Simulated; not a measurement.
The bohrium ion Bh4+, configuration [Rn] 5f14 6d2 6f1 (not the ground configuration).

All-electron calculation, scalar-relativistic Kohn-Sham, PBE, spin-polarised, spherical densities, finite nucleus; open shells are filled with parallel spins first (spin-orbit coupling, left out, can overturn this in heavy ions); Fermi nuclear charge, rms radius 5.97 fm (estimated from 0.836 A^(1/3) + 0.57 fm). Program: a radial shooting solver on a logarithmic mesh with Libxc functionals.

Energy parts (Ry):
| part | energy |
|---|---|
| total | -82951.1706 |
| kinetic | 105796.3174 |
| electron-nucleus | -217144.9619 |
| Hartree | 29644.7736 |
| exchange-correlation | -1247.2998 |

Orbitals (lengths in bohr, moments of r in powers of bohr; r(max) is where P^2 peaks):
| orbital | occ. | eigenvalue (Ry) | r(max) | <1/r> |
|---|---|---|---|---|
| 1s up | 1 | -12488.28 | 0.005940 | 166.8 |
| 1s down | 1 | -12488.28 | 0.005940 | 166.8 |
| 2s up | 1 | -2488.984 | 0.03748 | 39.42 |
| 2s down | 1 | -2488.980 | 0.03748 | 39.42 |
| 2p up | 3 | -1929.952 | 0.03389 | 29.47 |
| 2p down | 3 | -1929.948 | 0.03389 | 29.47 |
| 3s up | 1 | -660.5491 | 0.1077 | 14.21 |
| 3s down | 1 | -660.5471 | 0.1077 | 14.21 |
| 3p up | 3 | -510.2651 | 0.1147 | 11.50 |
| 3p down | 3 | -510.2630 | 0.1147 | 11.50 |
| 3d up | 5 | -409.8068 | 0.09467 | 10.43 |
| 3d down | 5 | -409.8032 | 0.09467 | 10.43 |
| 4s up | 1 | -185.7826 | 0.2386 | 6.228 |
| 4s down | 1 | -185.7785 | 0.2386 | 6.228 |
| 4p up | 3 | -137.0420 | 0.2632 | 5.191 |
| 4p down | 3 | -137.0385 | 0.2632 | 5.191 |
| 4d up | 5 | -98.76276 | 0.2657 | 4.662 |
| 4d down | 5 | -98.75843 | 0.2657 | 4.662 |
| 4f up | 7 | -61.86326 | 0.2251 | 4.313 |
| 4f down | 7 | -61.85894 | 0.2251 | 4.313 |
| 5s up | 1 | -48.14530 | 0.4790 | 2.926 |
| 5s down | 1 | -48.13456 | 0.4790 | 2.926 |
| 5p up | 3 | -32.17299 | 0.5430 | 2.433 |
| 5p down | 3 | -32.16358 | 0.5430 | 2.433 |
| 5d up | 5 | -18.58192 | 0.6001 | 2.063 |
| 5d down | 5 | -18.57280 | 0.6002 | 2.064 |
| 5f up | 7 | -6.12407 | 0.6856 | 1.580 |
| 5f down | 7 | -6.09967 | 0.6853 | 1.586 |
| 6s up | 1 | -10.62455 | 0.9747 | 1.285 |
| 6s down | 1 | -10.57435 | 0.9729 | 1.291 |
| 6p up | 3 | -6.61931 | 1.183 | 0.9983 |
| 6p down | 3 | -6.51877 | 1.177 | 1.007 |
| 6d up | 2 | -3.43315 | 1.547 | 0.7118 |
| 6d down | 0 | -3.28282 | 1.533 | 0.7177 |
| 6f up | 1 | -1.47073 | 2.817 | 0.3790 |
| 7s up | 0 | -3.26975 | 2.153 | 0.5533 |
| 7s down | 0 | -3.11230 | 2.155 | 0.5530 |
| 7p up | 0 | -2.33415 | 2.728 | 0.4362 |

The highest occupied level is 6f up at -20.010 eV. The configuration is held as typed, so some empty levels lie below it. The electron density at the nucleus is 2.567e+07 e/bohr^3 (large components only). The spin density at the nucleus is -90.35 e/bohr^3 (1s -0.26, 2s -4.60, 3s 1.08, 4s 3.10, 5s 0.02, 6s -89.69). Spin moment in Bohr magnetons: 3.

Cost: the run behind this took 0.41 s (wall time) on one thread (processor not recorded).
